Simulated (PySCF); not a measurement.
Structure problem from calculated spectra and properties.

Elements present: C, H and Si. Monoisotopic mass: 104.0478 u.

* Dipole: 1.21 D [CAM-B3LYP/def2-SVPD]
* Triplet: lowest triplet excitation (Tamm–Dancoff): 6.34 eV [TDA CAM-B3LYP/def2-SVPD]
* UV, strongest line: among the 10 lowest singlet transitions: S4 at 7.98 eV (155 nm, f = 0.411) [TDDFT CAM-B3LYP/def2-SVPD]
* 13C NMR: chemical shifts (computed TMS as zero) by class: -0.2 (3 C) ppm [GIAO B3LYP/pcSseg-1]
* XPS: Si2p3/2 105.8, Si2p3/2 106.0, C1s 289.9 (×3), Si1s 1845.6, Si1s 1845.7 eV [ΔSCF SCAN, pcX-2 on the ionised atom, pcseg-1 elsewhere, spin-free X2C, 2p3/2 from a spin–orbit splitting computed afterwards within the 2p shell]
* Rotational structure: rotational constants A, B, C: 3.014, 1.893, 1.892 GHz [PBE0-D3(BJ)/def2-SVP]

Electronic properties: PySCF, gas phase, density fitting. Levels stand in brackets. Geometry: PBE0-D3(BJ)/def2-SVP; no solvent, vibrations or thermal averaging. NMR classes are plain means over equivalent atoms (diastereotopic ones count apart unless rotation or inversion swaps them), as if these changed places fast.

Q: Which formula fits the mass and the elements?

A: C3H12Si2 (calculated 104.0478). No other formula that holds each of these elements comes within 0.0003 u with a fitting electron parity and a possible valence count.

Q: Propose a structure and show how it fits.

A: 3 carbons fall into 1 class: carbon bonded to Si and 3 H (-0.2 ppm, 3 C). The core levels belong to: Si2p3/2 105.8 eV, silicon bonded to 3 C and Si; Si2p3/2 106.0 eV, silicon bonded to Si and 3 H; C1s 289.9 eV, carbon bonded to Si and 3 H; Si1s 1845.6 eV, silicon bonded to 3 C and Si; Si1s 1845.7 eV, silicon bonded to Si and 3 H. By its constants the optimised geometry is a nearly prolate symmetric top. Structure: Si(SiH3)Me3, `C[Si](C)(C)[SiH3]`. Computed isomers that give other values at the same levels: `CC(C)[SiH2][SiH3]` (core binding energies: Si2p3/2 106.1, Si2p3/2 106.3, C1s 290.2, C1s 290.6 (×2), Si1s 1845.8, Si1s 1846.0 eV); `CCC[SiH2][SiH3]` (core binding energies: Si2p3/2 106.2, Si2p3/2 106.3, C1s 290.1, C1s 290.6, C1s 290.7, Si1s 1845.9, Si1s 1846.0 eV); `C[C@H]([SiH3])C[SiH3]` (rotational constant A: 5.932 GHz; this holds for the one conformer computed). The assignments are read from this structure; whether some other isomer fits the data as well wasn't checked.

Run times: 7 timed runs behind this (inputs of 17 atoms) needed 44 s to 2.2 min of wall time each (median 73 s), on one thread of Intel Xeon Platinum 8259CL or Intel Xeon at 2.5 GHz (where recorded). For example: B3LYP/pcSseg-1 NMR shielding, 44 s; PBE0-D3(BJ)/def2-SVP geometry optimisation (2 runs), 73 s to 2.2 min each; TDDFT CAM-B3LYP/def2-SVPD, 1.7 min. Each time covers all that its run computed. Some hosts were shared, so the times are rough.
